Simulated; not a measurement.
Ideal-gas functions of F2HISn (`[F][SnH]([F])[I]`) at 800 K and 1 bar, from a frequency run at PBE0-D4/def2-TZVP.

Molar mass 284.62 g/mol, point group Cs (symmetry number 1), electronic degeneracy 1, moments of inertia 114.255, 589.432, 643.616 u Å². Harmonic wavenumbers (cm⁻¹, unscaled): 108, 134, 179, 227, 538, 541, 643, 644, 1995.

Use S(trans) = R[1.5 ln M + 2.5 ln T − 1.1517]; rotational temperatures θ = 24.2544 K / I; S(rot) = R[ln(√π/σ · √(T³/θAθBθC)) + 1.5]; for each mode x = 1.438777 ν̃/T, S = R[x/(eˣ − 1) − ln(1 − e⁻ˣ)] and H = RT x/(eˣ − 1); 1 cm⁻¹ = 0.0119627 kJ/mol; R = 8.31446 J/(mol·K).

**Question.** By hand: the entropy, in J/(mol·K).

**Answer.** Translation 199.9. Rotation: θ = 0.2123, 0.0411, 0.0377 K, giving 133.9. Vibration, mode by mode: 21.95, 20.17, 17.77, 15.82, 8.91, 8.86, 7.55, 7.54, 1.08, in all 109.7. Electronic 0.0. Sum 443.5 J/(mol·K).

**Question.** By hand: H − E and G − E in kJ/mol, counted from the electronic energy.

**Answer.** Zero-point energy ½ × 5009 × 0.0119627 = 30.0; thermal vibration 38.5; translation, rotation and pV give 4 RT = 26.6. H − E = 95.1 kJ/mol, and G − E = 95.1 − 800 × 443.5/1000 = -259.7 kJ/mol.

Vibration gives 25 % of the entropy, 42.1 J/(mol·K) of it from the modes under 150 cm⁻¹: soft modes count most, and the harmonic formula is weakest for them.

Wall-clock times of runs on this molecule (5 atoms): PBE0-D4/def2-TZVP relaxation, 28 s; PBE0-D4/def2-TZVP vibrational analysis, 81 s. They ran on 2 threads of AMD EPYC 7R13. The hosts were shared, and the program was a development build.
